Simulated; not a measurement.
Species: CH₃F₃GeO (charge 0, singlet). SMILES: C[O][Ge]([F])([F])[F]
Structure (B3LYP-D3(BJ)/def2-TZVP minimum search):
```
O
C 1 1.4379
H 2 1.0880 1 106.28
H 2 1.0915 3 109.22 1 -120.00
H 2 1.0915 3 109.22 4 -120.00
Ge 1 1.7327 2 120.82 3 -180.00
F 6 1.7060 1 108.72 2 180.00
F 6 1.7163 7 108.32 1 122.70
F 6 1.7163 7 108.32 8 114.60
```

Property: vertical ionisation energy (to the doublet state of charge +1; each state is the SCF solution reached for its spin), in eV. Valence correlation only, unless marked. Open shells are spin-unrestricted. No spin-orbit coupling. Frozen are the shells of the preceding noble gas and the d and f shells that filled before the atom's block. Non-relativistic. CBS(X,Y): correlation extrapolated as X^-3; Hartree-Fock from the larger set. [CCSD(T)-MP2]/basis is that difference in the basis named.

```
level                                                          program  vertical ionisation energy (eV)
-------------------------------------------------------------  -------  -------------------------------
PBE/def2-TZVPD                                                 unnamed                            11.51
PBE0/def2-TZVPD                                                unnamed                            11.82
BHLYP/def2-TZVPD                                               unnamed                              ___
CCSD/aug-cc-pVTZ                                               unnamed                              ___
RI-MP2/CBS(aug-cc-pVTZ,aug-cc-pVQZ)+[CCSD(T)-MP2]/aug-cc-pVTZ  unnamed                            12.24
```

### Question
Fill in the missing entries.

### Answer

- BHLYP/def2-TZVPD, vertical ionisation energy (eV): 11.90
- CCSD/aug-cc-pVTZ, vertical ionisation energy (eV): 12.08
